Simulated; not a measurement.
Two structures of CH10AsNSi, closed shell, reached by relaxing down either side of one saddle point (PBE0-D4/def2-TZVP). Energies are electronic, without zero-point energy. Program: an electronic-structure code. Basis: def2-TZVPP and def2-QZVPP. Cores are frozen in the correlated methods. Filled d shells of the heavier atoms are correlated. The def2 sets are not built for correlating such inner shells, so the correlated values are less sure here. Extrapolation: Hartree–Fock as exp(−7.88 √X), correlation as X^−2.97. First:

```xyz
14
angstrom
Si -0.3486 -0.8695 0.9944
N 0.8109 0.2943 1.5237
H -0.7403 -1.8756 2.0305
H 0.2969 -1.6239 -0.1162
C -1.8879 0.0116 0.4250
H 1.3794 1.0516 -1.2149
As 0.9455 0.5404 -2.5790
H 0.5465 0.9690 2.2247
H 1.7656 0.0033 1.6645
H -1.6670 0.6900 -0.4017
H -2.6381 -0.7085 0.0889
H -2.3290 0.5930 1.2394
H 1.8797 1.4926 -3.3129
H 1.9864 -0.5683 -2.5667
```

Second:

```xyz
14
angstrom
Si -0.5238 -1.2389 -0.4589
N 1.1277 1.4653 1.3528
H 0.3841 -1.6111 0.6620
H -1.1441 -2.4990 -0.9599
C -1.8276 -0.0306 0.1103
H 1.6791 2.2189 0.9609
As 0.6649 -0.3392 -2.2999
H 0.9790 1.6828 2.3308
H 1.7000 0.6301 1.3192
H -2.4925 0.2430 -0.7118
H -2.4320 -0.4627 0.9118
H -1.3317 0.8663 0.4881
H 1.5327 0.5454 -1.4180
H 1.6843 -1.4702 -2.2874
```

Which bonds change from the first to the second?

CH₇NSi ([CH3][SiH2][NH2]) + AsH₃ → CH₇AsSi ([CH3][SiH2][AsH2]) + NH₃; bonds formed: Si1–As7, N2–H6; bonds broken: Si1–N2, H6–As7.

Give the saddle point's structure and its height above each. (An estimate is asked for; the value comes from the calculation.)

By the calculation: 1.464 eV above the first and 1.348 eV above the second (CCSD(T) at an estimated basis limit (MP2 extrapolated from triple and quadruple zeta, plus CCSD(T) − MP2 in triple zeta)).
Si1  (-0.314, -0.853, 0.602)
N2  (1.114, 0.301, 0.980)
H3  (-0.505, -1.298, 2.026)
H4  (0.170, -2.045, -0.116)
C5  (-1.884, 0.009, 0.106)
H6  (1.308, 0.587, -0.048)
As7  (0.708, 0.225, -2.161)
H8  (0.863, 1.095, 1.566)
H9  (1.916, -0.171, 1.394)
H10  (-2.082, -0.136, -0.955)
H11  (-2.722, -0.365, 0.701)
H12  (-1.799, 1.085, 0.277)
H13  (1.038, 1.720, -2.154)
H14  (2.188, -0.153, -2.217)
(Å)

T1 diagnostic: at most 0.012.

Labels in which every atom is bracketed show which atoms are joined, not bond orders.

For scale, one of the runs: CCSD(T)/def2-TZVPP, 292 basis functions, launched by `dft run in.yaml --threads 8 --pin off --events-out ev --progress --plain --max-ram 19148MiB`. The run took 3.5 min on 8 CPU threads of an Arm Neoverse V2 (shared host), with 8.8 GiB of host memory at its peak.
